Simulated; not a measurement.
Reactions of C$_{2}$H$_{7}$ClOSi, SMILES `OCC[SiH2]Cl`.

Calculated with an electronic-structure code (gas phase, PBE0-D4/def2-TZVP geometries, no zero-point term in ΔE). CCSD(T)/CBS is the MP2 limit (def2-TZVPP, def2-QZVPP) plus CCSD(T) − MP2 in def2-TZVPP, frozen cores. This one scheme is used for every species. DFT in def2-TZVPP. One conformer a species, not always the lowest.

```
                                                     reaction  ωB97M-V (eV)  r2SCAN-D4 (eV)  CCSD/CBS(def2) (eV)
                    `OCC[SiH2]Cl` + H₂S → `S[SiH2]Cl` + `CCO`         -0.62           -0.67                -0.63
`OCC[SiH2]Cl` + `C[SiH](N)Cl` → `C[SiH](Cl)N[SiH2]Cl` + `CCO`         -0.71           -0.71                -0.74
          `OCC[SiH2]Cl` + `CB(O)S` → `CB(O)SCO` + `C[SiH2]Cl`          0.00           -0.06                 0.03
                            `OCC[SiH2]Cl` → `CCO` + `[SiH]Cl`          1.96            2.17                 2.00
```

Q: Give the CCSD(T)/CBS values in the same order. (Best estimate.)

A: the program gave: -0.63, -0.73, 0.00, 2.03 eV.

Largest T1 diagnostic: 0.013, for `[SiH]Cl`.

Wall-clock times of runs on species here: PBE0-D4/def2-TZVP vibrational analysis (8 runs), 2.9 s to 3.6 min each. They ran on 2 to 4 threads of AMD EPYC 7R13 (where recorded), plus one NVIDIA H100 GPU for one of the runs. Some shared hosts and GPUs; development build.
